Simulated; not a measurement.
The gold ion Au+, 78 electrons, occupied as [Xe] 4f14 5d9 6d1 (not the ground configuration).

Method: Dirac Kohn-Sham, PBE, spin-unpolarised, spherical densities, finite nucleus; open shells fill j = l - 1/2 first; Fermi nuclear charge, rms radius 5.4371 fm; computed with a radial shooting solver on a logarithmic mesh with Libxc functionals.

Energy parts (hartree):
| part | energy |
|---|---|
| total | -19042.9041 |
| kinetic | 21861.9859 |
| electron-nucleus | -47906.8317 |
| Hartree | 7366.8216 |
| exchange-correlation | -364.8799 |

Orbitals (lengths in bohr, moments of r in powers of bohr; r(max) is where P^2 peaks):
orbital  occ.  eigenvalue (hartree)   r(max)
1s1/2       2             -2962.952  0.01042
2s1/2       2             -522.8910  0.06039
2p1/2       2             -501.6002  0.04446
2p3/2       4             -434.1479  0.05184
3s1/2       2             -123.8645   0.1699
3p1/2       2             -114.2552   0.1586
3p3/2       4             -99.37073   0.1735
3d3/2       4             -83.35976   0.1352
3d5/2       6             -80.16046   0.1393
4s1/2       2             -27.35399   0.3832
4p1/2       2             -23.24846   0.3814
4p3/2       4             -19.67926   0.4122
4d3/2       4             -12.94871   0.4052
4d5/2       6             -12.28392   0.4147
4f5/2       6              -3.65437   0.3733
4f7/2       8              -3.51429   0.3779
5s1/2       2              -4.57120   0.8492
5p1/2       2              -3.23853   0.8973
5p3/2       4              -2.63016   0.9771
5d3/2       4              -0.85230    1.181
5d5/2       5              -0.78994    1.219
6d3/2       1              -0.15040    5.274
6d5/2       0              -0.14773    5.378

The highest occupied level is 6d3/2 at -4.093 eV. Summed over all electrons, <r^2> = 81.80 bohr^2, which gives a Langevin (diamagnetic) susceptibility term of -64.8 x 10^-6 cm^3/mol.

Run on one thread of a shared host, so times are rough (Arm Neoverse N1): 0.24 s of CPU time, 0.24 s wall, 15 iterations on 2360 mesh points.
